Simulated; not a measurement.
Calculated with an electronic-structure code (gas phase, PBE0-D4/def2-TZVP geometries, no zero-point term in ΔE). CBS: MP2 limit from def2 TZ/QZ plus the TZ coupled-cluster correction, frozen cores. This one scheme is used for every species. DFT in def2-TZVPP. Triplets are unrestricted, without spin–orbit coupling. One conformer a species, not always the lowest.

Reaction (formal loss of a carbene): `C[SiH2]C(N)F` → `[CH2]` (triplet) + `NC(F)[SiH3]`

`C[SiH2]C(N)F`:

```xyz
13

C     0.568    0.712    1.541
Si    0.463   -0.854    0.527
C    -0.632   -0.557   -1.005
N    -0.235    0.576   -1.735
F    -1.981   -0.462   -0.543
H     1.134    0.537    2.459
H     1.072    1.511    0.991
H    -0.431    1.056    1.821
H     1.811   -1.280    0.061
H    -0.142   -1.958    1.317
H    -0.626   -1.427   -1.669
H    -0.227    1.424   -1.186
H    -0.773    0.721   -2.579
```

`[CH2]` (triplet):

Cartesian coordinates in Å:
```
C -0.084 0.244 0.096
H -0.823 -0.530 0.230
H 0.908 0.285 -0.327
```

`NC(F)[SiH3]`:

```xyz
10

N     0.199   -0.069    1.474
C     0.478   -0.476    0.160
F     1.793   -0.128   -0.261
Si   -0.742    0.299   -1.081
H     0.206    0.934    1.597
H     0.787   -0.508    2.170
H     0.447   -1.569    0.111
H    -0.810    1.759   -0.807
H    -2.085   -0.306   -0.894
H    -0.272    0.065   -2.469
```

```json
{"species": "`C[SiH2]C(N)F`", "B2PLYP energy (Eh)": "-524.93208"}
{"species": "`[CH2]` (triplet)", "B2PLYP energy (Eh)": "-39.12698"}
{"species": "`NC(F)[SiH3]`", "B2PLYP energy (Eh)": "-485.62659"}
```

Question: Work out ΔE.

Answer: ΔE = (-39.12698) + (-485.62659) − (-524.93208) = 0.17851 Eh = +112.0 kcal/mol. CCSD(T)/CBS gives +114.7 kcal/mol.

Largest T1 diagnostic among the species: 0.012.

The D4 term adds +2.7 kcal/mol with B3LYP and +1.5 kcal/mol with PBE0; it sums over pairs of atoms, weighted by their polarisabilities, and B3LYP, whose exchange is more repulsive, gets the larger term. In def2-TZVPP, CCSD(T) changes the Hartree–Fock value by +33.5 kcal/mol (the triples alone add +2.7 kcal/mol) and MP2 changes it by +37.0 kcal/mol. From PBE to PBE0 (25 % exact exchange), in def2-TZVPP and without D4, ΔE moves by −1.7 kcal/mol.

B3LYP here is the variant with VWN-RPA as its local correlation; programs differ in this.

Wall times of runs on species here (3 to 13 atoms): PBE0-D4/def2-TZVPP single point (3 runs), 0.5 to 4.2 s each on 2 to 4 threads; PBE0-D4/def2-TZVP relaxation (3 runs), 2.4 to 33 s each on 2 to 4 threads; PBE0-D4/def2-TZVP vibrational analysis (2 runs), 1.9 s to 2.5 min each on 2 threads; CCSD(T)/def2-TZVPP single point (3 runs), 1 s to 3.3 min each on 2 to 4 threads. They ran on various AMD EPYC and Arm Neoverse processors. The hosts were shared, and the program was a development build.
